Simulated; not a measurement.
Question: Coherent X-ray form factor from a spherical all-electron density. All-electron calculation, Dirac Kohn-Sham, PBE, spin-unpolarised, spherical densities, point nucleus. Program: a radial shooting solver on a logarithmic mesh with Libxc functionals.

sin(theta)/lambda (1/angstrom),f0 (electrons)
0.05,85.062
0.1,82.464
0.15,78.749
0.2,74.539
0.25,70.322
0.3,66.368
0.4,59.477
0.5,53.659
0.6,48.574
0.8,40.225
1,33.901
1.25,27.795
1.5,23.019
2,16.900

The species is in the configuration that NIST lists as its ground one. Which atom or ion scatters so?

Answer: The actinium ion Ac3+, [Rn]. Extrapolating in s^2 from the first two rows gives f0(0) = 85.9, near the electron count 86; among species with that count, the fall with angle is slower the higher Z, and the table is that of Z = 89; from so few rows the species is fixed only to a neighbour or two.

Timing: the run behind this took 0.26 s (wall time) on one thread (processor not recorded).
